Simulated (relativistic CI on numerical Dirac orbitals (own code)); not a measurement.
# Energy levels of Eu³⁺

These numbers are calculated, not measured: Dirac-Coulomb-Breit CI, separate exchange-only KLI orbitals for each configuration, QED by a radiative potential, valence Slater integrals scaled by 0.85, P86 correlation estimate, and configurations built on the next ion tied to the tabulated ionisation energy (semi-empirical) (own radial code, finite nucleus).

Configuration list (outside the closed core [Xe]): 4f⁶, 4f⁵5d, 4f⁵6s, 4f⁵6p, 4f⁵6d, 4f⁵7s, 4f⁵5f, 4f⁴6s². Levels of other configurations are missing.

The lowest level is 4f⁶ ⁷F0, with 93 % of that term; Hund's rules for 4f⁶ give ⁷F with J = 0, in agreement.

```tsv
No.	Configuration	Term	J	E (cm⁻¹)	%	Landé g	Lifetime (s)	jj configuration (%)
1	4f⁶	⁷F	0	0.0	93			4f5/2^4 4f7/2^2 (53)
2	4f⁶	⁷F	1	367.9	94	1.499	1.93e+02	4f5/2^3 4f7/2^3 (45)
3	4f⁶	⁷F	2	1013.0	96	1.498	3.17e+01	4f5/2^4 4f7/2^2 (46)
4	4f⁶	⁷F	3	1843.2	97	1.497	1.55e+01	4f5/2^3 4f7/2^3 (46)
5	4f⁶	⁷F	4	2789.6	97	1.496	1.22e+01	4f5/2^3 4f7/2^3 (44)
6	4f⁶	⁷F	5	3804.4	97	1.495	1.32e+01	4f5/2^3 4f7/2^3 (39)
7	4f⁶	⁷F	6	4852.1	96	1.494	2.18e+01	4f5/2^3 4f7/2^3 (34)
8	4f⁶	⁵D	0	16738.1	80		7.79e-02	4f5/2^6 (52)
9	4f⁶	⁵D	1	18369.4	88	1.494	8.17e-02	4f5/2^5 4f7/2 (53)
10	4f⁶	⁵D	2	20743.0	93	1.492	8.83e-02	4f5/2^4 4f7/2^2 (48)
11	4f⁶	⁵D	3	23562.6	94	1.488	1.11e-01	4f5/2^3 4f7/2^3 (46)
12	4f⁶	⁵L	6	23581.1	90	0.730	1.88e+01	4f5/2^3 4f7/2^3 (33)
13	4f⁶	⁵L	7	24562.9	94	0.916	1.84e+01	4f5/2^4 4f7/2^2 (40)
14	4f⁶	⁵L	8	25424.6	96	1.042	2.06e+01	4f5/2^3 4f7/2^3 (57)
15	4f⁶	⁵G	2	25876.9	93	0.356	2.88e-01	4f5/2^3 4f7/2^3 (33)
16	4f⁶	⁵G	3	26063.1	84	0.874	1.49e-01	4f5/2^3 4f7/2^3 (50)
17	4f⁶	⁵G	6	26087.7	67	1.287	9.11e-02	4f5/2^4 4f7/2^2 (37)
18	4f⁶	⁵G	4	26112.7	73	1.116	1.36e-01	4f5/2^3 4f7/2^3 (40)
19	4f⁶	⁵L	9	26122.2	96	1.130	4.31e+01	4f5/2^3 4f7/2^3 (51)
20	4f⁶	⁵G	5	26127.9	71	1.216	9.75e-02	4f5/2^4 4f7/2^2 (42)
21	4f⁶	⁵L	10	26560.9	94	1.194	2.85e+02	4f5/2^3 4f7/2^3 (41)
22	4f⁶	⁵D	4	26785.1	88	1.466	1.52e-01	4f5/2^2 4f7/2^4 (44)
23	4f⁶	⁵H	3	30169.8	83	0.562	6.18e-01	4f5/2^3 4f7/2^3 (45)
24	4f⁶	⁵H	7	30384.7	78	1.257	1.10e+00	4f5/2^3 4f7/2^3 (52)
25	4f⁶	⁵H	4	30627.7	68	0.924	4.35e-01	4f5/2^2 4f7/2^4 (40)
26	4f⁶	⁵H	6	30871.6	58	1.202	3.22e-01	4f5/2^3 4f7/2^3 (53)
27	4f⁶	⁵H	5	30886.7	57	1.100	3.22e-01	4f5/2^3 4f7/2^3 (46)
28	4f⁶	³P	0	32728.6	70		4.23e-02	4f5/2^4 4f7/2^2 (38)
29	4f⁶	⁵F	2	33716.3	84	0.991	9.05e-02	4f5/2^2 4f7/2^4 (32)
30	4f⁶	⁵I	4	33743.2	81	0.652	1.28e+00	4f5/2^3 4f7/2^3 (38)
```

Energies count from the lowest computed level; lifetimes are radiative, by E1, M1, E2 decay to levels of this space only. Filled j subshells are mostly left out of the jj labels.

The mean weight of the leading LS term, summed over parents, in these 30 levels is 85 %, and that of the leading jj configuration (from the same eigenvectors) 44 %, so LS coupling describes them better.

Configurations that consist of the next ion and one excited electron were tied to the tabulated ionisation energy; Rydberg ones are usually within 1,000 to 3,000 cm⁻¹ and the lowest ones within about 6,000 (9,000 in d shells), while levels on excited terms of the next ion carry the error of that term, and the other configurations can be misplaced by 10,000 cm⁻¹ or more. Rates follow the energies as ν³ (E1, M1) or ν⁵ (E2), so rates, branching and lifetimes can be off by large factors. The fine structure of a lone outer electron comes out too small, for d and f at times inverted, and misplaced configurations move strength between like terms.

Landé's interval rule says that E(J) − E(J−1) = AJ with one A. For the ground term the intervals give A = 367.9, 322.5, 276.7, 236.6, 202.9, 174.6 cm⁻¹ for J = 1, 2, 3, 4, 5, 6; the multiplet is regular.

LS names give the leading component of a level, which can be under half, so a name can repeat, a term be missing and a line seem to break the LS rules.

The run behind this took 17 s of wall time on one thread (processor not recorded).
